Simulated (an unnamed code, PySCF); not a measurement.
CH₅BFN (SMILES CNBF), singlet, geometry from GFN2-xTB. Base run: CASSCF(4,4)/STO-3G in PySCF.

PySCF was given this input:
```python
from pyscf import gto, scf, mcscf
import numpy

mol = gto.M(
    atom='''
B    -0.251995    0.762312    0.199311
F     0.424424    1.433173    1.138000
H    -1.173623    1.277239   -0.304616
N     0.188179   -0.507248   -0.115202
C    -0.361861   -1.427276   -1.081634
H     0.994188   -0.877345    0.369022
H    -0.683242   -2.353369   -0.597634
H     0.378336   -1.675838   -1.846824
H    -1.221590   -0.966413   -1.562282
''',
    basis='sto-3g',
    charge=0,
    spin=0,
    verbose=4,
)

mf = scf.RHF(mol)
mf.kernel()
mc = mcscf.CASSCF(mf, 4, 4)
mc.fix_spin_(ss=0.0)
mc.kernel()
occ = numpy.linalg.eigvalsh(mc.fcisolver.make_rdm1(mc.ci, mc.ncas, mc.nelecas))[::-1]
ss = mc.fcisolver.spin_square(mc.ci, mc.ncas, mc.nelecas)[0]
print('natural occupations', occ.round(4), ' <S^2>', round(ss, 4))
```

Programs used: unnamed code, PySCF; a row that names a program was run with it.

Variants of this job, named by their change:

```tsv
change	ΔE vs base (kcal/mol)	natural occupations	<S^2> of the state
base	0.000	1.99 1.98 0.02 0.01	0.00
correction = SC-NEVPT2	-82.8	1.99 1.98 0.02 0.01	0.00
active space = 4 electrons, 6 orbitals	-1.66	1.98 1.97 0.02 0.02 0.00 0.00	0.00
active space = 10 electrons, 8 orbitals	___	___	0.00
active space = 2 electrons, 3 orbitals	___	___	0.00
state_average = 2 states	___	-	-
active space = 6 electrons, 5 orbitals	-1.70	2.00 1.99 1.98 0.03 0.01	0.00
start = MP2 natural orbitals	1.91	1.98 1.98 0.02 0.02	0.00
solver = newton	0.000	1.99 1.98 0.02 0.01	0.00
code = unnamed; correction = SC-NEVPT2, all electrons	-82.8	-	-
orbitals = fixed (CASCI)	14.31	2.00 1.99 0.01 0.00	0.00
```

Problem. Fill in the missing entries.

Solution. 
- active space = 10 electrons, 8 orbitals, ΔE vs base (kcal/mol): -19.48
- active space = 10 electrons, 8 orbitals, natural occupations: 2.00 1.99 1.98 1.98 1.98 0.03 0.02 0.02
- active space = 2 electrons, 3 orbitals, ΔE vs base (kcal/mol): 12.03
- active space = 2 electrons, 3 orbitals, natural occupations: 1.99 0.01 0.00
- state_average = 2 states, ΔE vs base (kcal/mol): 21.61

Active orbitals are taken around the Fermi level unless the row says otherwise; CASSCF can end in different local minima, and two programs can end on different orbitals. State-averaged rows give the lowest state.
